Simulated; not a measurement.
A set of 12 reactions (ligand exchange), with CCSD(T)/CBS values in kJ/mol:

```csv
reaction,ΔE
`O[SiH2]B(F)F` + `[SiH3]CS` → `O[SiH2]SC[SiH3]` + `FBF`,-95.9
`O[CH2][GeH2][SiH3]` + `ClC[TeH]` → `[SiH3][Te]CCl` + `O[CH2][GeH3]`,-42.9
`[F][Ga]([Cl])[Cl]` + `CNC` → `C[N](C)[Ga]([Cl])[Cl]` + H–F,13.7
`C[BH][GeH2][F]` + `CC(=O)O` → `CBOC(C)=O` + `[F][GeH3]`,-118.9
`N[SiH2]N` + `[OH][SnH3]` → `N[SiH2][O][SnH3]` + NH₃,-71.2
`CO[SiH](O)F` + `CN[SiH2]Cl` → `CN([SiH2]Cl)[SiH](O)F` + CH₃OH,46.9
`B[CH2][GeH2][SiH3]` + `CO[AsH2]` → `CO[AsH][SiH3]` + `B[CH2][GeH3]`,1.7
`CCO[SiH2]OC` + `N[SiH2]F` → `CO[SiH2]N[SiH2]F` + `CCO`,42.8
`[OH][GeH]([OH])[SiH3]` + `[OH][Al]([OH])[OH]` → `[OH][Al]([OH])[O][SiH3]` + `[OH][GeH2][OH]`,-96.1
`CC([SeH])=C=N` + H₂Se → `[SeH][SeH]` + `CC=C=N`,-36.6
`B[SiH](B)CF` + `CCN` → `BNCC` + `B[SiH2]CF`,-173.2
`C[Si]([AlH2])([SiH3])Cl` + `NB(O)O` → `NB(O)O[SiH3]` + `C[SiH]([AlH2])Cl`,-83.4
```

Gas-phase electronic energies from the program, PBE0-D4/def2-TZVP geometries. CCSD(T)/CBS is the MP2 limit (def2-TZVPP, def2-QZVPP) plus CCSD(T) − MP2 in def2-TZVPP, frozen cores. This one scheme is used for every species. Functionals use def2-TZVPP. B3LYP here is the variant with VWN-RPA as its local correlation; programs differ in this. Elements past krypton have def2 core potentials. For As, Ga, Ge, Se, Sn, Te outer-core shells are correlated without core-valence functions, which leaves a few kJ/mol of doubt a bond. Scalar relativity is left out up to krypton. Each species was taken in one conformer, which may not be the lowest.

Give the mean, mean absolute and largest difference (level minus CCSD(T)/CBS, kJ/mol) for: PBE-D4, PBE0-D4, B3LYP-D4, ωB97X-V, ωB97M-V, B2PLYP, PBE, PBE0, B3LYP, MP2/def2-TZVPP, CCSD/def2-TZVPP, SCS-MP2/def2-QZVPP, HF/CBS(def2), CCSD/CBS(def2). (Estimate.)

Computed: 
```csv
level,mean,mean absolute,largest
PBE-D4,8.2,9.9,27.7
PBE0-D4,5.2,6.8,19.0
B3LYP-D4,1.4,3.8,13.2
ωB97X-V,2.9,3.5,19.2
ωB97M-V,0.9,3.5,16.7
B2PLYP,1.2,6.2,20.0
PBE,9.7,11.4,25.0
PBE0,6.6,8.3,19.7
B3LYP,3.8,8.9,29.6
MP2/def2-TZVPP,-2.1,4.4,12.9
CCSD/def2-TZVPP,1.2,3.9,10.9
SCS-MP2/def2-QZVPP,-2.9,5.8,-12.9
HF/CBS(def2),-3.9,17.2,44.2
CCSD/CBS(def2),-0.1,2.3,-4.8
```

The largest T1 diagnostic in the set is 0.015, for `CC(=O)O` (customary mark 0.02).

CCSD(T)/CBS is a level of theory with its own doubt, and the functionals carry their triple-zeta basis error, so these figures describe this set and don't rank the functionals.

Wall times of runs on species here (2 to 16 atoms): PBE-D4/def2-TZVPP single point (48 runs), 0.2 to 6 s each on 2 to 4 threads, plus one NVIDIA H100 GPU for 3 of the runs; B97M-V/def2-TZVPP single point (37 runs), 0.45 to 16 s each on 2 to 4 threads, plus one NVIDIA H100 GPU for one of the runs; MP2/def2-QZVPP single point (38 runs), 4 to 57 s each on 2 to 4 threads, plus one NVIDIA H100 GPU for 4 of the runs; PBE0-D4/def2-TZVP vibrational analysis (37 runs), 1.2 s to 13 min each on 2 to 4 threads, plus one NVIDIA H100 GPU for one of the runs. They ran on various AMD EPYC, Arm Neoverse and Intel Xeon processors (where recorded). Some hosts and some GPUs were shared with other jobs. The program was a development build.
